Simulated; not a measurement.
Task: Excited configurations of Es: one electron is placed in a higher orbital outside [Rn] 5f11 7s1. The ground configuration is [Rn] 5f11 7s2. Calculated with a radial shooting solver on a logarithmic mesh with Libxc functionals: non-relativistic Kohn-Sham, PBE, spin-polarised, spherical densities, point nucleus; open shells are filled with parallel spins first (spin-orbit coupling, left out, can overturn this in heavy ions); relativity is left out, which matters for an element this heavy. Excitation = E - E(ground); binding = E(ion) - E, where the ion is the core of charge +1; n* = 1/sqrt(2 binding) in atomic units, and the quantum defect is n - n*.

outer orbital  excitation (eV)  binding (eV)     n*  quantum defect  eigenvalue (eV)  <r> (bohr)
6d                       0.683         4.633  1.714           4.286           -1.680       3.513
7p                       1.531         3.785  1.896           5.104           -2.081       5.708
7d                       3.722         1.593  2.922           4.078           -0.792       10.97
7f                       4.595         0.721  4.345           2.655           -0.401       26.60

Estimate the row for 6f.

Result: excitation (eV) 4.321; binding (eV) 0.995; n* 3.698; quantum defect 2.302; eigenvalue (eV) -0.465; <r> (bohr) 15.93. The Delta-SCF ionisation energy is 5.316 eV (NIST Atomic Spectra Database: 6.368 eV, measured). Self-interaction in the functional shifts the binding energies and quantum defects, so they are the method's values and not measured ones. Relativity is left out here, which matters for elements this heavy. Open shells are spherical and high-spin; term and fine-structure splittings are not resolved.

Timing: 7 timed runs behind this took 0.28 to 0.57 s of wall time each (median 0.33 s), on one thread (processor not recorded).
